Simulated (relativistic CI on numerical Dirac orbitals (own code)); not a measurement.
Calculated at this level of theory: Dirac-Coulomb-Breit CI, separate exchange-only KLI orbitals for each configuration, model QED (radiative potential, 1s self-energy scaled to tabulated hydrogen-like ionisation energies), unscaled Slater integrals (own radial code, finite nucleus).

The strongest absorption lines from the ground level of an ion, among the configurations computed and to levels below about 5100 eV (vacuum wavelength in nm, gf): 0.32323 (0.00035), 0.42775 (0.0002), 0.74543 (1.4), 0.78443 (0.13).

Q: Which ion is it?
A. Cm82+
B. Ds96+
C. Lr89+
D. Pb68+

A: A. Cm82+ has 14 electrons and the ground level 3s²3p² ³P0; the strongest line goes to 3s²3p3d ³D°1. The pattern of lines fixes the number of electrons, and along that sequence the line energies rise steadily with the charge (about as its square where n changes within one kind of shell, about linearly where n is kept but much faster in heavy ions where fine structure, which grows about as Z⁴, sets the gap, and irregularly where shells cross), which fixes Z. Configurations outside the model, such as inner-shell arrays, can give stronger lines. At this charge energies of transitions that change n are usually good to better than 1 %, and those within a shell (Δn = 0) to a few per cent.

LS names give the leading component of a level, which can be under half, so a name can repeat, a term be missing and a line seem to break the LS rules.

The calculation behind this took 0.73 s on one thread (processor not recorded).
